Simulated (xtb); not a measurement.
xtb input (GFN2-xTB):

```bash
xtb mol.xyz --gfn 2 --sp --chrg 0 --uhf 1
```
mol.xyz:
```
22

C      2.40528774    -1.12999453     0.05411507
C      1.23952216    -0.30213938     0.46664448
C      1.66631887     1.12795871     0.81684178
C      0.13685201    -0.34534789    -0.60613049
C     -1.17229727     0.38193984    -0.27658631
C     -1.83950666    -0.16149154     0.98728614
C     -2.12846528     0.29744218    -1.46746728
H      2.26698074    -2.02022821    -0.54536913
H      3.39319951    -0.93390514     0.44942606
H      0.82229469    -0.74863580     1.38445916
H      2.01993775     1.65223204    -0.07425329
H      2.47825952     1.12111697     1.54636750
H      0.84273886     1.70172350     1.24288907
H     -0.09622253    -1.39495769    -0.81936511
H      0.54739190     0.07031019    -1.53234844
H     -0.94554606     1.44037947    -0.11161673
H     -2.78980208     0.34335636     1.17289320
H     -1.21644969    -0.02574495     1.87229391
H     -2.04542708    -1.23098543     0.88534041
H     -3.05100198     0.84866508    -1.27389149
H     -1.67364362     0.70841092    -2.37121068
H     -2.39897949    -0.74194186    -1.67383469
```

Output:

```
           -------------------------------------------------
          |                Calculation Setup                |
           -------------------------------------------------

           -------------------------------------------------
          |                 G F N 2 - x T B                 |
           -------------------------------------------------

        Reference                      10.1021/acs.jctc.8b01176
      * Hamiltonian:
        H0-scaling (s, p, d)           1.850000    2.230000    2.230000
        zeta-weighting                 0.500000
      * Dispersion:
        s8                             2.700000
        a1                             0.520000
        a2                             5.000000
        s9                             5.000000
      * Repulsion:
        kExp                           1.500000    1.000000
        rExp                           1.000000
      * Coulomb:
        alpha                          2.000000
        third order                    shell-resolved
        anisotropic                    true
        a3                             3.000000
        a5                             4.000000
        cn-shift                       1.200000
        cn-exp                         4.000000
        max-rad                        5.000000

          ...................................................
          :                      SETUP                      :
          :.................................................:
          :  # basis functions                  43          :
          :  # atomic orbitals                  43          :
          :  # shells                           29          :
          :  # electrons                        43          :
          :  max. iterations                   250          :
          :  Hamiltonian                  GFN2-xTB          :
          :  restarted?                      false          :
          :  GBSA solvation                  false          :
          :  PC potential                    false          :
          :  electronic temp.          300.0000000     K    :
          :  accuracy                    1.0000000          :
          :  -> integral cutoff          0.2500000E+02      :
          :  -> integral neglect         0.1000000E-07      :
          :  -> SCF convergence          0.1000000E-05 Eh   :
          :  -> wf. convergence          0.1000000E-03 e    :
          :  Broyden damping             0.4000000          :
          :  net charge                          0          :
          :  unpaired electrons                  1          :
          ...................................................

 iter      E             dE          RMSdq      gap      omega  full diag
   1    -22.8379517 -0.228380E+02  0.262E+00    9.66       0.0  T
   2    -22.8899284 -0.519767E-01  0.145E+00    9.45       1.0  T
   3    -22.8910624 -0.113391E-02  0.704E-01    9.70       1.0  T
   4    -22.8912296 -0.167228E-03  0.161E-01    9.61       1.0  T
   5    -22.8913943 -0.164745E-03  0.572E-02    9.65       1.0  T
   6    -22.8913946 -0.278767E-06  0.129E-02    9.65       1.6  T
   7    -22.8913950 -0.376103E-06  0.189E-03    9.64      11.3  T
   8    -22.8913950 -0.121882E-07  0.916E-04    9.64      23.3  T
   9    -22.8913950 -0.980563E-09  0.182E-04    9.64     117.1  T

   *** convergence criteria satisfied after 9 iterations ***

         #    Occupation            Energy/Eh            Energy/eV
      -------------------------------------------------------------
         1        2.0000           -0.6258072             -17.0291
       ...           ...                  ...                  ...
        16        2.0000           -0.4453693             -12.1191
        17        2.0000           -0.4403497             -11.9825
        18        2.0000           -0.4373404             -11.9006
        19        2.0000           -0.4221953             -11.4885
        20        2.0000           -0.4201459             -11.4328
        21        2.0000           -0.4154580             -11.3052
        22        1.0000           -0.3003291              -8.1724 (HOMO)
        23                          0.0540877               1.4718 (LUMO)
        24                          0.0878770               2.3913
        25                          0.0961035               2.6151
        26                          0.1028320               2.7982
        27                          0.1275797               3.4716
       ...                                ...                  ...
        43                          0.3342579               9.0956
      -------------------------------------------------------------
                  HL-Gap            0.3544169 Eh            9.6442 eV
             Fermi-level           -0.2405071 Eh           -6.5445 eV

 SCC (total)                   0 d,  0 h,  0 min,  0.010 sec
 SCC setup                      ...        0 min,  0.000 sec (  1.034%)
 Dispersion                     ...        0 min,  0.000 sec (  1.284%)
 classical contributions        ...        0 min,  0.000 sec (  0.370%)
 integral evaluation            ...        0 min,  0.001 sec ( 13.849%)
 iterations                     ...        0 min,  0.005 sec ( 45.732%)
 molecular gradient             ...        0 min,  0.004 sec ( 35.747%)
 printout                       ...        0 min,  0.000 sec (  1.834%)

         :::::::::::::::::::::::::::::::::::::::::::::::::::::
         ::                     SUMMARY                     ::
         :::::::::::::::::::::::::::::::::::::::::::::::::::::
         :: total energy             -22.558514308323 Eh    ::
         :: gradient norm              0.017709722826 Eh/a0 ::
         :: HOMO-LUMO gap              9.644173565827 eV    ::
         ::.................................................::
         :: SCC energy               -22.891316876340 Eh    ::
         :: -> isotropic ES            0.005193508349 Eh    ::
         :: -> anisotropic ES          0.007857150389 Eh    ::
         :: -> anisotropic XC          0.015618219985 Eh    ::
         :: -> dispersion             -0.013913211408 Eh    ::
         :: repulsion energy           0.332802568017 Eh    ::
         :: add. restraining           0.000000000000 Eh    ::
         :: total charge               0.000000000000 e     ::
         :::::::::::::::::::::::::::::::::::::::::::::::::::::

           -------------------------------------------------
          |                Property Printout                |
           -------------------------------------------------

    * Orbital Energies and Occupations

         #    Occupation            Energy/Eh            Energy/eV
      -------------------------------------------------------------
         1        2.0000           -0.6258072             -17.0291
       ...           ...                  ...                  ...
        10        2.0000           -0.4975476             -13.5390
        11        2.0000           -0.4872498             -13.2587
        12        2.0000           -0.4738146             -12.8932
        13        2.0000           -0.4689089             -12.7597
        14        2.0000           -0.4600130             -12.5176
        15        2.0000           -0.4501579             -12.2494
        16        2.0000           -0.4453693             -12.1191
        17        2.0000           -0.4403497             -11.9825
        18        2.0000           -0.4373404             -11.9006
        19        2.0000           -0.4221953             -11.4885
        20        2.0000           -0.4201459             -11.4328
        21        2.0000           -0.4154580             -11.3052
        22        1.0000           -0.3003291              -8.1724 (HOMO)
        23                          0.0540877               1.4718 (LUMO)
        24                          0.0878770               2.3913
        25                          0.0961035               2.6151
        26                          0.1028320               2.7982
        27                          0.1275797               3.4716
        28                          0.1339186               3.6441
        29                          0.1372751               3.7354
        30                          0.1585088               4.3132
        31                          0.1711434               4.6570
        32                          0.1893672               5.1529
        33                          0.2021818               5.5016
       ...                                ...                  ...
        43                          0.3342579               9.0956
      -------------------------------------------------------------
                  HL-Gap            0.3544169 Eh            9.6442 eV
             Fermi-level           -0.2405071 Eh           -6.5445 eV

     #   Z          covCN         q      C6AA      α(0)
     1   6 C        2.837    -0.118    30.990     9.123
     2   6 C        3.849     0.000    20.547     6.447
     3   6 C        3.753    -0.103    22.523     6.768
     4   6 C        3.807    -0.066    21.754     6.640
     5   6 C        3.848    -0.009    20.704     6.472
     6   6 C        3.753    -0.103    22.527     6.768
     7   6 C        3.754    -0.104    22.547     6.771
     8   1 H        0.925     0.027     2.629     2.536
     9   1 H        0.925     0.030     2.591     2.517
    10   1 H        0.923     0.051     2.310     2.377
    11   1 H        0.924     0.036     2.507     2.476
    12   1 H        0.924     0.035     2.518     2.481
    13   1 H        0.924     0.034     2.537     2.491
    14   1 H        0.924     0.034     2.527     2.486
    15   1 H        0.924     0.033     2.538     2.491
    16   1 H        0.924     0.030     2.584     2.514
    17   1 H        0.924     0.032     2.562     2.503
    18   1 H        0.924     0.032     2.556     2.500
    19   1 H        0.924     0.032     2.554     2.499
    20   1 H        0.924     0.033     2.545     2.495
    21   1 H        0.924     0.031     2.567     2.506
    22   1 H        0.924     0.033     2.548     2.496

 Mol. C6AA /au·bohr⁶  :       3289.988226
 Mol. C8AA /au·bohr⁸  :      69236.353503
 Mol. α(0) /au        :         86.356444

Wiberg/Mayer (AO) data.
largest (>0.10) Wiberg bond orders for each atom

 ---------------------------------------------------------------------------
     #   Z sym  total        # sym  WBO       # sym  WBO       # sym  WBO
 ---------------------------------------------------------------------------
     1   6 C    3.180 --     2 C    1.090     8 H    0.984     9 H    0.984
     2   6 C    3.996 --     1 C    1.090     3 C    0.996     4 C    0.980
                            10 H    0.910
     3   6 C    3.996 --     2 C    0.996    11 H    0.987    12 H    0.986
                            13 H    0.984
     4   6 C    3.995 --     5 C    0.996     2 C    0.980    15 H    0.976
                            14 H    0.975
     5   6 C    3.996 --     6 C    1.010     7 C    1.007     4 C    0.996
                            16 H    0.967
     6   6 C    3.997 --     5 C    1.010    19 H    0.987    17 H    0.986
                            18 H    0.983
     7   6 C    3.996 --     5 C    1.007    22 H    0.987    21 H    0.987
                            20 H    0.986
     8   1 H    0.999 --     1 C    0.984
     9   1 H    0.999 --     1 C    0.984
    10   1 H    0.994 --     2 C    0.910
    11   1 H    0.999 --     3 C    0.987
    12   1 H    0.999 --     3 C    0.986
    13   1 H    0.999 --     3 C    0.984
    14   1 H    0.999 --     4 C    0.975
    15   1 H    0.999 --     4 C    0.976
    16   1 H    0.999 --     5 C    0.967
    17   1 H    0.999 --     6 C    0.986
    18   1 H    0.999 --     6 C    0.983
    19   1 H    0.999 --     6 C    0.987
Note: The following floating-point exceptions are signalling: IEEE_UNDERFLOW_FLAG IEEE_DENORMAL
normal termination of xtb
    20   1 H    0.998 --     7 C    0.986
    21   1 H    0.999 --     7 C    0.987
    22   1 H    0.999 --     7 C    0.987
 ---------------------------------------------------------------------------

Topologies differ in total number of bonds
Writing topology from bond orders to xtbtopo.mol

molecular dipole:
                 x           y           z       tot (Debye)
 q only:       -0.172       0.097       0.070
   full:       -0.189       0.080       0.093       0.573
molecular quadrupole (traceless):
                xx          xy          yy          xz          yz          zz
 q only:       -0.860       0.738       0.178       0.368       0.066       0.682
  q+dip:       -0.910       0.822       0.609       0.331       0.446       0.301
   full:       -0.952       0.806       0.396       0.430       0.182       0.556

           -------------------------------------------------
          | TOTAL ENERGY              -22.558514308323 Eh   |
          | GRADIENT NORM               0.017709722826 Eh/α |
          | HOMO-LUMO GAP               9.644173565827 eV   |
           -------------------------------------------------

------------------------------------------------------------------------
------------------------------------------------------------------------
 total:
 SCF:
```
